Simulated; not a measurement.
All-electron atom: neutral flerovium in [Rn] 5f14 6d10 7p4 (a chosen configuration; the ground configuration is not known). All-electron calculation, scalar-relativistic Kohn-Sham, Wu-Cohen GGA, spin-polarised, spherical densities, point nucleus; open shells are filled with parallel spins first (spin-orbit coupling, left out, can overturn this in heavy ions). Program: a radial shooting solver on a logarithmic mesh with Libxc functionals.

Local quantities along the radius. ELF = 1/(1 + alpha^2) is the electron localisation function; alpha = (tau - tau_W)/tau_unif compares the Pauli kinetic energy density with that of the uniform gas (summed over spins). tau is taken from the large components.

```
   r/bohr * ELF (the largest magnitude, 1, reaches the edge; | marks zero)
  0.00115 |                                                      *
 0.001596 |                                                      *
 0.002198 |                                                      *
 0.003027 |                                                      *
 0.004168 |                                                     *
  0.00574 |                                                  *
 0.007905 |                                      *
  0.01089 |                    *
  0.01499 |                   *
  0.02081 |                                 *
  0.02866 |                                         *
  0.03947 |                               *
  0.05436 |                  *
  0.07485 |                                *
   0.1031 |                                   *
    0.142 |                  *
   0.1955 |                                 *
   0.2714 |                                *
   0.3737 |                *
   0.5147 |                                   *
   0.7088 |                         *
   0.9761 |                          *
    1.344 |                              *
    1.851 |                  *
    2.549 |                *
    3.539 |                            *
    4.873 |                      *
    6.711 |   *
    9.242 *
```

On this mesh the ELF has minima near r = 0.013, 0.054, 0.14, 0.37, 0.83, 2.2 bohr, which separate the shells, and maxima near 0.029 (0.76), 0.088 (0.69), 0.23 (0.70), 0.51 (0.65), 1.1 (0.58), 4.2 (0.53).

Self-consistent cycle (total energy in hartree, residual of the potential): 1: -49433.98285, 2e+01; 2: -49436.82918, 1e+01; 3: -49432.86316, 2e+00; 4: -49431.73884, 2e-01; 5: -49431.73832, 2e-02; 6: -49431.74825, 3e-03; 7: -49431.74880, 5e-04; 8: -49431.74888, 4e-04; 9: -49431.74888, 1e-04; 10: -49431.74888, 2e-05; 11: -49431.74888, 8e-07; 12: -49431.74888, 1e-07; 13: -49431.74888, 6e-08; 14: -49431.74888, 2e-09.

The run behind this took 0.41 s of wall time on one thread of Arm Neoverse V2. The host was shared, so the time is rough.
